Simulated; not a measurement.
Ideal-gas functions of CH₅ClSSi, SMILES `C[SiH](S)Cl` at 800 K and 1 bar, from a frequency run at PBE0-D4/def2-TZVP.

Molar mass 112.66 g/mol, point group C1 (symmetry number 1), electronic degeneracy 1, moments of inertia 118.518, 221.61, 309.546 u Å². Harmonic wavenumbers (cm⁻¹, unscaled): 144, 165, 189, 218, 231, 473, 553, 622, 703, 752, 802, 863, 891, 1277, 1441, 1444, 2251, 2706, 3053, 3143, 3146.

Use S(trans) = R[1.5 ln M + 2.5 ln T − 1.1517]; rotational temperatures θ = 24.2544 K / I; S(rot) = R[ln(√π/σ · √(T³/θAθBθC)) + 1.5]; for each mode x = 1.438777 ν̃/T, S = R[x/(eˣ − 1) − ln(1 − e⁻ˣ)] and H = RT x/(eˣ − 1); 1 cm⁻¹ = 0.0119627 kJ/mol; R = 8.31446 J/(mol·K).

Problem. By hand: the entropy, in J/(mol·K).

Solution. Translation 188.3. Rotation: θ = 0.2046, 0.1094, 0.0784 K, giving 127.0. Vibration, mode by mode: 19.57, 18.45, 17.33, 16.15, 15.68, 9.91, 8.69, 7.80, 6.90, 6.41, 5.95, 5.45, 5.23, 3.02, 2.39, 2.38, 0.74, 0.38, 0.22, 0.19, 0.19, in all 153.0. Electronic 0.0. Sum 468.3 J/(mol·K).

Problem. By hand: H − E and G − E in kJ/mol, counted from the electronic energy.

Solution. Zero-point energy ½ × 25067 × 0.0119627 = 149.9; thermal vibration 60.2; translation, rotation and pV give 4 RT = 26.6. H − E = 236.7 kJ/mol, and G − E = 236.7 − 800 × 468.3/1000 = -137.9 kJ/mol.

Vibration gives 33 % of the entropy, 19.6 J/(mol·K) of it from the mode under 150 cm⁻¹: soft modes count most, and the harmonic formula is weakest for them. The sum counts one conformer and one mirror image; others add a mixing term.

Wall-clock times of runs on this molecule (9 atoms): PBE0-D4/def2-TZVP relaxation, 31 s; PBE0-D4/def2-TZVP vibrational analysis, 2.1 min. They ran on 2 threads (processor not recorded). The program was a development build.
